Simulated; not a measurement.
Reactions of C2H6F2INZr (`C[N](C)[Zr]([F])([F])[I]`).

Gas-phase electronic energies from the program, PBE0-D4/def2-TZVP geometries. CCSD(T)/CBS is the MP2 limit (def2-TZVPP, def2-QZVPP) plus CCSD(T) − MP2 in def2-TZVPP, frozen cores. This one scheme is used for every species. DFT in def2-TZVPP. def2 core potentials past Kr. For I, Se, Zr outer-core shells are correlated without core-valence functions, which leaves a few kJ/mol of doubt a bond. Scalar relativity is left out up to krypton. One conformer a species, not always the lowest.

```json
{"reaction": "`C[N](C)[Zr]([F])([F])[I]` + tert-butylamine → `C[N](C)[Zr]([F])([F])[NH]C(C)(C)C` + HI", "CCSD(T)/def2-SVP (kJ/mol)": "75", "PBE-D4 (kJ/mol)": "90", "ωB97M-V (kJ/mol)": "92", "HF/CBS(def2) (kJ/mol)": "123"}
{"reaction": "`C[N](C)[Zr]([F])([F])[I]` + H–F → `[F][Zr]([F])([F])[I]` + dimethylamine", "CCSD(T)/def2-SVP (kJ/mol)": "-86", "PBE-D4 (kJ/mol)": "-90", "ωB97M-V (kJ/mol)": "-96", "HF/CBS(def2) (kJ/mol)": "-119"}
{"reaction": "`C[N](C)[Zr]([F])([F])[I]` + `C[SeH]` → `C[Se][Zr]([F])([F])[N](C)C` + HI", "CCSD(T)/def2-SVP (kJ/mol)": "63", "PBE-D4 (kJ/mol)": "59", "ωB97M-V (kJ/mol)": "66", "HF/CBS(def2) (kJ/mol)": "83"}
{"reaction": "`C[N](C)[Zr]([F])([F])[I]` + H–F → `C[N](C)[Zr]([F])([F])[F]` + HI", "CCSD(T)/def2-SVP (kJ/mol)": "-32", "PBE-D4 (kJ/mol)": "-18", "ωB97M-V (kJ/mol)": "-21", "HF/CBS(def2) (kJ/mol)": "-21"}
{"reaction": "`C[N](C)[Zr]([F])([F])[I]` + HI → `[F][Zr]([F])([I])[I]` + dimethylamine", "CCSD(T)/def2-SVP (kJ/mol)": "-36", "PBE-D4 (kJ/mol)": "-58", "ωB97M-V (kJ/mol)": "-58", "HF/CBS(def2) (kJ/mol)": "-81"}
```

Problem. Give the CCSD(T)/CBS values in the same order. (Best estimate.)

Solution. The calculation gave: 93, -78, 65, -4, -59 kJ/mol.

Largest T1 diagnostic: 0.016, for `C[N](C)[Zr]([F])([F])[F]`.

Wall times of runs on species here (2 to 16 atoms): CCSD(T)/def2-QZVPP single point (2 runs), 0.75 to 2.6 s each on 2 threads; PBE0-D4/def2-TZVP vibrational analysis (9 runs), 1.2 s to 5.1 min each on 2 to 4 threads, plus one NVIDIA H100 GPU for 2 of the runs. They ran on various AMD EPYC, Arm Neoverse and Intel Xeon processors (where recorded). Some hosts and some GPUs were shared with other jobs. The program was a development build.
